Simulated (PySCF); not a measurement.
Level of theory: B3LYP-D3(BJ)/def2-TZVP in PySCF 2.14.0. All species are isolated molecules in the gas phase. One relaxed conformer stands for a flexible species; it need not be the lowest. B3LYP has the VWN-RPA correlation part, as in Gaussian. Delta-SCF ions had no search for a lower state. 

Reference species (SMILES): `C=BCN` (neutral, multiplicity 1).

```
Item                                       Value
--------------------------------------  --------
HOMO                                    -6.16 eV
HOMO–LUMO gap                            5.23 eV
vertical ionisation energy (Delta-SCF)   8.63 eV
```

After one change: the HOMO drops by 1.31 eV; the HOMO–LUMO gap rises by 2.73 eV; the vertical ionisation energy (Delta-SCF) increases by 1.37 eV.

### Question
Which change was made? The new species is one of these.
(A) `B/C=C\N`
(B) `B=NCC`
(C) `[H]/B=C/NC`
(D) `B/C=N/C`

### Answer
B, `B=NCC`
